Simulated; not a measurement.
Reactions of `BO[SiH3]`.

Gas-phase electronic energies from the program, PBE0-D4/def2-TZVP geometries. CCSD(T)/CBS is the MP2 limit (def2-TZVPP, def2-QZVPP) plus CCSD(T) − MP2 in def2-TZVPP, frozen cores. This one scheme is used for every species. def2 core potentials past Kr. For Br, Ga, Ge, In, Sn, Te outer-core shells are correlated without core-valence functions, which leaves a few kJ/mol of doubt a bond. Scalar relativity is left out up to krypton. Each species was taken in one conformer, which may not be the lowest.

```tsv
reaction	CCSD(T)/CBS(def2) (kcal/mol)
`BO[SiH3]` + `[Cl][InH][GeH3]` → `BO[SiH2][GeH3]` + `[Cl][InH2]`	11.2
`BO[SiH3]` + `[OH][Ga]([OH])[OH]` → `[OH][Ga]([OH])[O][SiH3]` + `BO`	-4.4
`BO[SiH3]` + `[OH][GeH]([F])[S][SiH3]` → `BO[SiH2]S[SiH3]` + `[OH][GeH2][F]`	?
`BO[SiH3]` + `C#C` → `BC#C` + `O[SiH3]`	20.4
`BO[SiH3]` + `OC[TeH]` → `[SiH3]OC[TeH]` + `BO`	?
`BO[SiH3]` + `OC[SiH2]Br` → `BOC[SiH2]Br` + `O[SiH3]`	-2.2
`BO[SiH3]` + `O=C=[N][Sn]([F])([F])[F]` → `BO[SiH2]F` + `O=C=[N][SnH]([F])[F]`	-29.1
`BO[SiH3]` + `C=CCN` → `BNCC=C` + `O[SiH3]`	-5.9
`BO[SiH3]` + `NCCO` → `OCCN[SiH3]` + `BO`	8.7
`BO[SiH3]` + `[OH][GeH2][F]` → `BO[SiH2][GeH2][F]` + H₂O	?
```

Task: Fill in the missing values. (Best estimate.)

Result: The calculation gave: `BO[SiH3]` + `[OH][GeH]([F])[S][SiH3]` → `BO[SiH2]S[SiH3]` + `[OH][GeH2][F]`: -2.8 kcal/mol; `BO[SiH3]` + `OC[TeH]` → `[SiH3]OC[TeH]` + `BO`: -1.1 kcal/mol; `BO[SiH3]` + `[OH][GeH2][F]` → `BO[SiH2][GeH2][F]` + H₂O: +8.5 kcal/mol.

Largest T1 diagnostic: 0.016, for `O=C=[N][Sn]([F])([F])[F]`.

Wall times of runs on species here (3 to 14 atoms): PBE0-D4/def2-TZVPP single point (26 runs), 0.2 to 7.5 s each on 2 to 4 threads; PBE0-D4/def2-TZVP vibrational analysis (18 runs), 0.8 s to 4.9 min each on 2 to 4 threads, plus one NVIDIA H100 GPU for one of the runs. They ran on various AMD EPYC and Arm Neoverse processors (where recorded). Some hosts and some GPUs were shared, and the program was a development build.
